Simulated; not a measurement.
`[I][GaH][CH]1CO1`. The species carries charge 0 and has multiplicity 1. I takes the def2 core potential.

Cartesian coordinates in Å:
```
I 1.472 2.170 1.569
Ga 1.373 -0.215 0.855
C -0.025 -0.582 -0.477
C -1.265 0.211 -0.490
O -0.259 0.452 -1.441
H 2.383 -1.203 1.516
H -0.098 -1.585 -0.899
H -2.171 -0.249 -0.878
H -1.410 1.001 0.244
```

(1) List the harmonic frequencies (cm⁻¹, unscaled) at PBE0-D4/def2-TZVP. (Estimate.)

(2) Is this a minimum?

(3) Give the ideal-gas thermochemistry at 298.15 K and 1 bar (rigid rotor, harmonic oscillator; point group C1, symmetry number 1).

(4) And at 400, 500, 600, 800 and 1000 K?

(5) Rotational constants (cm⁻¹)?

Results:

(1) The calculation gave: 52, 70, 211, 243, 268, 452, 542, 604, 866, 926, 946, 1091, 1168, 1174, 1268, 1337, 1516, 1999, 3098, 3105, 3190.

(2) Yes, all 21 modes are real.

(3) Zero-point energy 144.3 kJ/mol; H(298) − E = 164.7 kJ/mol; entropy 370.3 J/(mol·K), of which translation 177.2, rotation 122.9, vibration 70.2; G(298) − E = 54.3 kJ/mol. Modes under 100 cm⁻¹ are hindered rotations or soft bends, so the harmonic entropy is rough.

(4) 
```json
{"T (K)": "400", "H − E (kJ/mol)": "175.5", "S (J/mol/K)": "401.4", "G − E (kJ/mol)": "14.9"}
{"T (K)": "500", "H − E (kJ/mol)": "187.7", "S (J/mol/K)": "428.6", "G − E (kJ/mol)": "-26.6"}
{"T (K)": "600", "H − E (kJ/mol)": "201.2", "S (J/mol/K)": "453.1", "G − E (kJ/mol)": "-70.7"}
{"T (K)": "800", "H − E (kJ/mol)": "230.9", "S (J/mol/K)": "495.7", "G − E (kJ/mol)": "-165.7"}
{"T (K)": "1000", "H − E (kJ/mol)": "263.5", "S (J/mol/K)": "532.0", "G − E (kJ/mol)": "-268.5"}
```

(5) 0.1024, 0.03151, 0.02528.

Wall times of runs on this molecule (9 atoms): PBE0-D4/def2-TZVP relaxation, 1.8 min; PBE0-D4/def2-TZVP vibrational analysis, 3.2 min. They ran on 4 threads of Arm Neoverse V1. The hosts were shared with other jobs. The program was a development build.
